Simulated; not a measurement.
`B[SiH2]CS[SiH3]` + `[Cl][GeH2][Br]` → `[BH2][GeH2][Br]` + `[SiH3]SC[SiH2]Cl`  (redistribution)

Calculated with an electronic-structure code (gas phase, PBE0-D4/def2-TZVP geometries, no zero-point term in ΔE). CCSD(T)/CBS adds triple-zeta CCSD(T) − MP2 to the extrapolated MP2 energy (def2 sets, frozen cores). DFT in def2-TZVPP. B3LYP here is the variant with VWN-RPA as its local correlation; programs differ in this. For Br, Ge outer-core shells are correlated without core-valence functions, which leaves a few kJ/mol of doubt a bond. Scalar relativity is left out up to krypton. One conformer a species, not always the lowest.

`B[SiH2]CS[SiH3]`:

Cartesian coordinates in Å:
```
B -2.762 -0.696 0.837
Si -1.256 -0.217 -0.407
C 0.398 -1.022 0.011
S 1.731 -0.552 -1.148
Si 2.385 1.275 -0.282
H -3.875 -0.341 0.579
H -2.607 -1.306 1.855
H -1.610 -0.575 -1.810
H -1.102 1.267 -0.345
H 0.705 -0.813 1.039
H 0.310 -2.108 -0.070
H 1.357 2.347 -0.337
H 2.750 1.060 1.145
H 3.576 1.681 -1.069
```

`[Cl][GeH2][Br]`:

```xyz
5

Cl   -0.644    1.359    1.400
Ge   -0.114   -0.015   -0.154
Br    1.837   -1.068    0.432
H    -1.219   -1.067   -0.250
H     0.139    0.790   -1.429
```

`[BH2][GeH2][Br]`:

Cartesian coordinates in Å:
```
B 0.368 -1.182 0.385
Ge -0.356 0.672 -0.122
Br 1.058 1.747 -1.620
H -0.254 -1.845 1.160
H 1.384 -1.604 -0.072
H -1.726 0.599 -0.819
H -0.474 1.614 1.089
```

`[SiH3]SC[SiH2]Cl`:

```xyz
12

Si    0.209   -1.766   -1.250
S    -0.872   -1.254    0.520
C     0.101    0.127    1.210
Si   -0.420    1.798    0.558
Cl    0.134    1.968   -1.415
H     1.661   -1.593   -0.982
H    -0.167   -0.977   -2.448
H    -0.116   -3.194   -1.491
H     1.169   -0.047    1.060
H    -0.077    0.102    2.289
H     0.268    2.882    1.304
H    -1.889    1.955    0.644
```

| level | ΔE (kJ/mol) | difference from CCSD(T)/CBS |
| --- | --- | --- |
| PBE-D4 | -37.3 | 9.9 |
| r2SCAN-D4 | -41.1 | 6.1 |
| PBE0-D4 | -40.0 | 7.2 |
| B3LYP-D4 | -42.2 | 5.0 |
| ωB97X-V | -41.7 | 5.5 |
| ωB97M-V | -45.4 | 1.8 |
| B2PLYP | -41.5 | 5.7 |
| PBE | -35.1 | 12.1 |
| r2SCAN | -40.6 | 6.6 |
| PBE0 | -37.9 | 9.3 |
| B3LYP | -38.5 | 8.7 |
| HF/def2-TZVPP | -39.5 | 7.7 |
| MP2/def2-TZVPP | -46.8 | 0.4 |
| SCS-MP2/def2-TZVPP | -44.2 | 3.0 |
| CCSD/def2-TZVPP | -42.7 | 4.5 |
| CCSD(T)/def2-TZVPP | -42.2 | 5.0 |
| HF/def2-QZVPP | -39.0 | 8.2 |
| MP2/def2-QZVPP | -49.5 | -2.3 |
| SCS-MP2/def2-QZVPP | -46.3 | 0.9 |
| HF/CBS(def2) | -38.9 | 8.3 |
| MP2/CBS(def2) | -51.8 | -4.6 |
| CCSD/CBS(def2) | -47.7 | -0.5 |
| CCSD(T)/CBS | -47.2 | 0 |

Largest T1 diagnostic among the species: 0.012.

The D4 term adds −3.8 kJ/mol with B3LYP and −2.1 kJ/mol with PBE0; it sums over pairs of atoms, weighted by their polarisabilities, and B3LYP, whose exchange is more repulsive, gets the larger term.

CCSD(T)/CBS has its own doubt, a few kJ/mol and more with outer-core shells, so smaller differences from it don't rank the levels.

Wall times of runs on species here (5 to 14 atoms): PBE-D4/def2-TZVPP single point (4 runs), 2.1 to 4 s each; r2SCAN-D4/def2-TZVPP single point (4 runs), 3.5 to 6.5 s each; wB97X-V/def2-TZVPP single point (4 runs), 5.5 to 12 s each; wB97M-V/def2-TZVPP single point (4 runs), 8.5 to 17 s each; PBE0-D4/def2-TZVP relaxation (4 runs), 17 to 73 s each; CCSD(T)/def2-TZVPP single point (4 runs), 27 s to 13 min each. They ran on 2 to 4 threads of various Arm Neoverse and Intel Xeon processors (where recorded). Some hosts were shared, so the times are rough. The program was a development build.
